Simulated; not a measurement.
Isoelectronic series with 36 electrons, each ion in its NIST ground configuration. Calculated with a radial shooting solver on a logarithmic mesh with Libxc functionals: scalar-relativistic Kohn-Sham, PBE, spin-polarised, spherical densities, finite nucleus; Fermi nuclear charge, rms radius of each element as measured or else 0.836 A^(1/3) + 0.57 fm. Total energies (hartree) and orbital eigenvalues (hartree):

ion,configuration,E (hartree),4p,4s,3d,3p
Kr,[Kr],-2790.24145,-0.33984,-0.84702,-2.99146,-7.17313
Mo6+,[Kr],-4040.82503,-4.30594,-5.31720,-11.27293,-17.08290
Rh9+,[Kr],-4762.13930,-7.27938,-8.56641,-17.08632,-23.76454
Cd12+,[Kr],-5548.46577,-10.86755,-12.45210,-23.95084,-31.53896
Sb15+,[Kr],-6400.77330,-15.06116,-16.97029,-31.85049,-40.39636
Xe18+,[Kr],-7320.16106,-19.85693,-22.12353,-40.77690,-50.33564
La21+,[Kr],-8307.8749,-25.25476,-27.91830,-50.72569,-61.36051
Nd24+,[Kr],-9365.2954,-31.25656,-34.36395,-61.69486,-73.47783
Eu27+,[Kr],-10493.9155,-37.86564,-41.47203,-73.68396,-86.69675
Dy30+,[Kr],-11695.4731,-45.08632,-49.25661,-86.69356,-101.0282
Tm33+,[Kr],-12971.8726,-52.92383,-57.73392,-100.7250,-116.4846
Hf36+,[Kr],-14325.0895,-61.38414,-66.92200,-115.7805,-133.0800
Re39+,[Kr],-15757.5408,-70.47389,-76.84222,-131.8625,-150.8295
Pt42+,[Kr],-17271.6958,-80.20042,-87.51789,-148.9739,-169.7497
Tl45+,[Kr],-18870.4274,-90.57168,-98.97586,-167.1181,-189.8584
Po48+,[Kr],-20556.8188,-101.5963,-111.2459,-186.2989,-211.1748
Fr51+,[Kr],-22334.3181,-113.2834,-124.3616,-206.5201,-233.7193
Th54+,[Kr],-24207.0799,-125.6430,-138.3624,-227.7861,-257.5135
Np57+,[Kr],-26180.0968,-138.6853,-153.2952,-250.1008,-282.5801
Cm60+,[Kr],-28257.4549,-152.4219,-169.2047,-273.4696,-308.9444
Es63+,[Kr],-30445.6146,-166.8644,-186.1521,-297.8968,-336.6318

Time and hardware: 21 timed runs behind this needed 0.21 to 0.25 s of wall time each (median 0.24 s), on one thread (processor not recorded).
